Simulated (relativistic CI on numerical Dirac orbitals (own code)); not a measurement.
At LXX: q coefficients and field-shift factors

These numbers are calculated, not measured: Dirac-Coulomb-Breit CI, separate exchange-only KLI orbitals for each configuration, derivatives by finite differences, unscaled Slater integrals, QED left out (own radial code, finite nucleus).

Configuration list (outside the closed core [Ne]): 3s²3p⁴, 3s²3p³3d, 3s3p⁵, 3p⁶, 3s3p⁴3d, 3s3p³3d². Double excitations out of closed p, d and f shells are left out; levels of such configurations are missing from the list, as are those of other unlisted configurations, and high levels can miss mixing partners.

With x = (α/α₀)² − 1 an excitation energy changes as ω = ω₀ + qx; K = 2q/ω₀ is the relative enhancement. Terms are leading LS components, so labels can repeat. The field-shift factor is F = δν/δ⟨r²⟩ for the transition from the lowest level.

Lowest level 3s²3p⁴ ³P2.

```tsv
Level	ω₀ (cm⁻¹)	q (cm⁻¹)	K	F (GHz/fm²)
3s²3p⁴ ¹S0	210285	12970	0.123	4.87
3s²3p³3d ³D°2	2263236	186000	0.164	52.5
3s²3p³3d ³P°0	2349842	201700	0.172	51.4
3s²3p³3d ³D°1	2351913	199300	0.169	29.2
3s²3p³3d ³F°3	2352793	186500	0.159	60.3
3s²3p³3d ³F°4	3529997	1.444e+06	0.818	121
3s²3p³3d ³D°2	3611607	1.481e+06	0.82	46.1
3s²3p³3d ³D°3	3790006	1.473e+06	0.777	101
3s²3p³3d ³D°1	3902331	1.49e+06	0.764	95.1
3s²3p⁴ ³P1	5535028	7.356e+06	2.66	-2140
3s²3p⁴ ¹D2	5625628	7.345e+06	2.61	-2150
3s3p⁵ ³P°2	7411299	7.901e+06	2.13	-20100
3s3p⁵ ¹P°1	7576399	7.71e+06	2.04	-11000
3s²3p³3d ³F°2	7688452	7.52e+06	1.96	-2200
3s²3p³3d ⁵D°0	7702411	7.525e+06	1.95	-2120
3s²3p³3d ³D°1	7740344	7.639e+06	1.97	-7230
3s²3p³3d ³G°3	7764595	7.511e+06	1.93	-2070
3s²3p³3d ³G°4	7836002	7.488e+06	1.91	-2070
3s²3p³3d ³F°2	7995789	7.52e+06	1.88	-2330
3s²3p³3d ³D°3	8114572	7.557e+06	1.86	-2110
3s²3p³3d ³D°2	8205355	7.632e+06	1.86	-4470
3s²3p³3d ³S°1	8276606	7.658e+06	1.85	-4750
3s²3p³3d ³D°1	8420164	7.689e+06	1.83	-6400
```

At this charge energies of transitions that change n are usually good to better than 1 %, and those within a shell (Δn = 0) to a few per cent.
